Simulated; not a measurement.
Nb3+, 38 electrons, occupied as [Kr] 4d2.

Method: Dirac Kohn-Sham, LDA (Slater exchange, VWN5 correlation), spin-unpolarised, spherical densities, point nucleus; open shells fill j = l - 1/2 first; computed with a radial shooting solver on a logarithmic mesh with Libxc functionals.

Energy parts (hartree):
| part | energy |
|---|---|
| total | -3814.37567 |
| kinetic | 3947.42490 |
| electron-nucleus | -9172.70410 |
| Hartree | 1524.77097 |
| exchange-correlation | -113.86744 |

Orbitals (lengths in bohr, moments of r in powers of bohr; <r^-3> diverges for s and p1/2):
[
 {"orbital": "1s1/2", "occ.": "2", "eigenvalue (hartree)": "-691.0518", "<r^-3>": "-"},
 {"orbital": "2s1/2", "occ.": "2", "eigenvalue (hartree)": "-97.66421", "<r^-3>": "-"},
 {"orbital": "2p1/2", "occ.": "2", "eigenvalue (hartree)": "-89.78700", "<r^-3>": "-"},
 {"orbital": "2p3/2", "occ.": "4", "eigenvalue (hartree)": "-86.27340", "<r^-3>": "2208"},
 {"orbital": "3s1/2", "occ.": "2", "eigenvalue (hartree)": "-17.23316", "<r^-3>": "-"},
 {"orbital": "3p1/2", "occ.": "2", "eigenvalue (hartree)": "-14.26600", "<r^-3>": "-"},
 {"orbital": "3p3/2", "occ.": "4", "eigenvalue (hartree)": "-13.69590", "<r^-3>": "362.7"},
 {"orbital": "3d3/2", "occ.": "4", "eigenvalue (hartree)": "-8.43611", "<r^-3>": "52.24"},
 {"orbital": "3d5/2", "occ.": "6", "eigenvalue (hartree)": "-8.32983", "<r^-3>": "49.91"},
 {"orbital": "4s1/2", "occ.": "2", "eigenvalue (hartree)": "-3.26837", "<r^-3>": "-"},
 {"orbital": "4p1/2", "occ.": "2", "eigenvalue (hartree)": "-2.43284", "<r^-3>": "-"},
 {"orbital": "4p3/2", "occ.": "4", "eigenvalue (hartree)": "-2.35086", "<r^-3>": "52.30"},
 {"orbital": "4d3/2", "occ.": "2", "eigenvalue (hartree)": "-1.13523", "<r^-3>": "4.369"},
 {"orbital": "4d5/2", "occ.": "0", "eigenvalue (hartree)": "-1.12656", "<r^-3>": "4.166"},
 {"orbital": "4f5/2", "occ.": "0", "eigenvalue (hartree)": "-0.36455", "<r^-3>": "0.05608"},
 {"orbital": "4f7/2", "occ.": "0", "eigenvalue (hartree)": "-0.36450", "<r^-3>": "0.05595"},
 {"orbital": "5s1/2", "occ.": "0", "eigenvalue (hartree)": "-0.94459", "<r^-3>": "-"},
 {"orbital": "5p1/2", "occ.": "0", "eigenvalue (hartree)": "-0.73964", "<r^-3>": "-"},
 {"orbital": "5p3/2", "occ.": "0", "eigenvalue (hartree)": "-0.72558", "<r^-3>": "9.046"},
 {"orbital": "5d3/2", "occ.": "0", "eigenvalue (hartree)": "-0.44205", "<r^-3>": "0.8748"},
 {"orbital": "5d5/2", "occ.": "0", "eigenvalue (hartree)": "-0.44030", "<r^-3>": "0.8403"}
]

The highest occupied level is 4d3/2 at -30.891 eV. The density falls to 0.001 e/bohr^3 at r = 3.29 bohr.

Cost: the calculation behind this took 0.15 s on one thread (processor not recorded).
